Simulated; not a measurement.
The numbers below are computed, except where a source is named.
Task: All-electron atom: neutral tennessine in [Rn] 5f14 6d9.5 7s2 7p5 6f0.5 (fractional occupations, a model configuration). Level of theory: scalar-relativistic Kohn-Sham, LDA (Slater exchange, Perdew-Wang correlation), spin-polarised, spherical densities, finite nucleus; open shells are filled with parallel spins first (spin-orbit coupling, left out, can overturn this in heavy ions); Fermi nuclear charge, rms radius 6.13 fm (estimated from 0.836 A^(1/3) + 0.57 fm) (a radial shooting solver on a logarithmic mesh with Libxc functionals). Some entries of the table are withheld. Estimate them.

orbital  occ.  eigenvalue (hartree)  <r^2> (bohr^2)
1s up       1             -7979.128       0.0001194
1s down     1             -7979.127       0.0001194
2s up       1             -1662.757        0.001725
2s down     1             -1662.755        0.001725
2p up       3             -1206.194        0.001901
2p down     3             -1206.192        0.001901
3s up       1             -451.0856         0.01136
3s down     1             -451.0847         0.01136
3p up       3             -330.0849         0.01423
3p down     3             -330.0839         0.01423
3d up       5             -263.4276         0.01228
3d down     5             -263.4264         0.01228
4s up       1             -132.3359         0.05064
4s down     1             -132.3345         0.05064
4p up       3             -93.26596         0.06636
4p down     3             -93.26460         0.06636
4d up       5             -67.98100         0.07178
4d down     5             -67.97949         0.07178
4f up       7             -45.39298         0.06411
4f down     7             -45.39154         0.06411
5s up       1             -36.42319          0.1917
5s down     1             -36.42051          0.1917
5p up       3             -23.21893          0.2642
5p down     3             -23.21628          0.2642
5d up       5             -13.83265          0.3348
5d down     5             -13.82966          0.3347
6s up       1              -7.81007          0.7493
6s down     1              -7.80208          0.7488
5f up       7              -5.37466          0.4507
5f down     7              -5.37045          0.4504
6p up       3              -4.01225           1.165
6p down     3              -4.00019           1.164
6d up       5                   (1)           2.030
6d down   4.5                   (2)           2.024
7s up       1                   (3)             (4)
7s down     1                   (5)             (6)
7p up       3              -0.37112           8.206
7p down     2              -0.35187           8.350
6f up     0.5              -0.01092           751.6
6f down     0              -0.00947           781.7

Result: 
(1) 6d up eigenvalue (hartree): -1.35189
(2) 6d down eigenvalue (hartree): -1.33597
(3) 7s up eigenvalue (hartree): -1.08605
(4) 7s up <r^2> (bohr^2): 3.795
(5) 7s down eigenvalue (hartree): -1.06634
(6) 7s down <r^2> (bohr^2): 3.790

Run time: the run behind this took 0.68 s of wall time on one thread (processor not recorded).
